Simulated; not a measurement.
Minus the highest occupied eigenvalue as an estimate of the ionisation energy, Sg to Sg15+. The LB94 potential has the -1/r tail that LDA and GGA lack but no energy functional. Calculated with a radial shooting solver on a logarithmic mesh with Libxc functionals: scalar-relativistic Kohn-Sham, LB94 model potential, spin-polarised, spherical densities, finite nucleus; open shells are filled with parallel spins first (spin-orbit coupling, left out, can overturn this in heavy ions); Fermi nuclear charge, rms radius 5.97 fm (estimated from 0.836 A^(1/3) + 0.57 fm).

species      configuration     HOMO  -e(HOMO) (eV)  <r> (bohr)  IE, NIST (eV)       kind
Sg       [Rn] 5f14 6d4 7s2    6d up          8.580        2.25            7.8  semi-emp.
Sg+      [Rn] 5f14 6d3 7s2    6d up         17.611        2.09           17.1  semi-emp.
Sg2+     [Rn] 5f14 6d3 7s1    6d up         26.774        2.01           25.8  semi-emp.
Sg3+         [Rn] 5f14 6d3    6d up         36.705        1.94           35.5  semi-emp.
Sg4+         [Rn] 5f14 6d2    6d up         48.490        1.86           47.2  semi-emp.
Sg5+         [Rn] 5f14 6d1    6d up         61.113        1.78           59.3  semi-emp.
Sg6+             [Rn] 5f14       5f         109.34       0.849            109     theory
Sg7+             [Rn] 5f13  5f down         131.28       0.831            122     theory
Sg8+             [Rn] 5f12  5f down         154.12       0.815            152     theory
Sg9+             [Rn] 5f11  6p down         174.77        1.23            170     theory
Sg10+            [Rn] 5f10  6p down         194.82        1.21            200     theory
Sg11+             [Rn] 5f9  6p down         215.38        1.19            224     theory
Sg12+             [Rn] 5f8  6p down         236.43        1.17            251     theory
Sg13+             [Rn] 5f7  6p down         257.92        1.15            285     theory
Sg14+             [Rn] 5f6  6p down         280.59        1.13            306     theory
Sg15+             [Rn] 5f5  6p down         303.74        1.11            339     theory

Reference values: NIST Atomic Spectra Database (exp. = measured, semi-emp. = semi-empirical, theory = theoretical value adopted there). Open shells are spherical and high-spin; term and fine-structure splittings are not resolved. Spin-orbit splitting is averaged out at the scalar-relativistic level.

Run times: 16 timed runs behind this took 0.41 to 5.7 s of wall time each (median 0.43 s), on one thread (processor not recorded).
